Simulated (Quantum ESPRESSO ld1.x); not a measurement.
Pm XXI, configuration [Ar] 3d10 4s1 4p6 4d5 5p1 (not the ground configuration).

Method: scalar-relativistic Kohn-Sham, relativistic LDA (MacDonald-Vosko exchange, VWN5 correlation), spin-unpolarised, spherical densities, point nucleus; computed with ld1.x of Quantum ESPRESSO 7.5.

Energy parts (eV):
| part | energy |
|---|---|
| total | -267253.3 |
| kinetic | 284465.7 |
| electron-nucleus | -626773.6 |
| Hartree | 80068.2 |
| exchange-correlation | -5013.6 |

Orbitals (lengths in bohr, moments of r in powers of bohr; r(max) is where P^2 peaks):
orbital  occ.  eigenvalue (eV)  r(max)  <1/r>
1s          2         -45307.2   0.015  67.15
2s          2         -7846.04   0.084  15.55
2p          6         -7077.71   0.068  14.64
3s          2         -2135.83   0.239  5.706
3p          6         -1893.63   0.233  5.394
3d         10         -1562.11   0.191  5.128
4s          1         -811.397   0.536  2.558
4p          6         -725.919   0.554  2.403
4d          5         -605.466   0.558  2.213
5p          1         -378.839    1.08  1.290

The highest occupied level is 5p at -378.84 eV. The density falls to 0.001 e/bohr^3 at r = 1.96 bohr.

Run time: the run behind this needed 0.65 s of wall time on one thread (processor not recorded).
